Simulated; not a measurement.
The numbers below are computed, except where a source is named.
Species: Lr I. Configuration: [Rn] 5f14 7s2 7p1. Level of theory: scalar-relativistic Kohn-Sham, PBE, spin-unpolarised, spherical densities, finite nucleus; Fermi nuclear charge, rms radius 5.95 fm (estimated from 0.836 A^(1/3) + 0.57 fm) (a radial shooting solver on a logarithmic mesh with Libxc functionals).

Unscreened Slater integrals over Kohn-Sham orbitals (hartree). Empty in this configuration: 6d.

integral       value
F0(7p,7p)    0.17373
F2(7p,7p)   0.092562
F0(7p,7s)    0.20432
G1(7p,7s)   0.099920
F0(7p,5f)    0.22842
F2(7p,5f)   0.025736
G2(7p,5f)  0.0060941
G4(7p,5f)  0.0053491
F0(7p,6p)    0.22398
F2(7p,6p)   0.041268
G0(7p,6p)  0.0065575
G2(7p,6p)  0.0088548
F0(7p,6d)    0.20896
F2(7p,6d)   0.079143
G1(7p,6d)   0.064798
G3(7p,6d)   0.043433
F0(7s,7s)    0.27063
F0(7s,5f)    0.34653
G3(7s,5f)   0.015868
F0(7s,6p)    0.33435
G1(7s,6p)   0.034770
F0(7s,6d)    0.28795
G2(7s,6d)    0.12195
F0(5f,5f)    0.92290
F2(5f,5f)    0.45626
F4(5f,5f)    0.29807
F6(5f,5f)    0.21904
F0(5f,6p)    0.69179
F2(5f,6p)    0.29075
G2(5f,6p)    0.17705
G4(5f,6p)    0.13189
F0(5f,6d)    0.41864
F2(5f,6d)    0.10737
F4(5f,6d)   0.051890
G1(5f,6d)   0.051066
G3(5f,6d)   0.038546
G5(5f,6d)   0.029073
F0(6p,6p)    0.59982
F2(6p,6p)    0.32693
F0(6p,6d)    0.39834
F2(6p,6d)    0.16629
G1(6p,6d)    0.17046
G3(6p,6d)    0.10517
F0(6d,6d)    0.31791
F2(6d,6d)    0.15747
F4(6d,6d)    0.10113

Derived for the open shells (J is the average intra-shell exchange parameter used in DFT+U). 7p: J = F2/5 = 0.01851 hartree.

Cost: the run behind this took 0.26 s (wall time) on one thread (processor not recorded).
